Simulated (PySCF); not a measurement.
All values below come from PySCF 2.14.0 with TPSSh-D3(BJ)/def2-TZVP // TPSS-D3(BJ)/def2-SVP. All species are isolated molecules in the gas phase. One relaxed conformer stands for a flexible species; it need not be the lowest. 

Reference species: [W(=O)2(CH3)2] (neutral, multiplicity 1).

```yaml
coordination_number: 4
HOMO–LUMO gap: 5.01 eV
```

Changed species: [Hf(CH3)4] (M = Hf; the reference has M = W, dioxo).

### Question
What does the change do to the coordination number and HOMO–LUMO gap?

### Answer
the coordination number hardly moves; the HOMO–LUMO gap rises by 0.81 eV, to 5.82 eV.
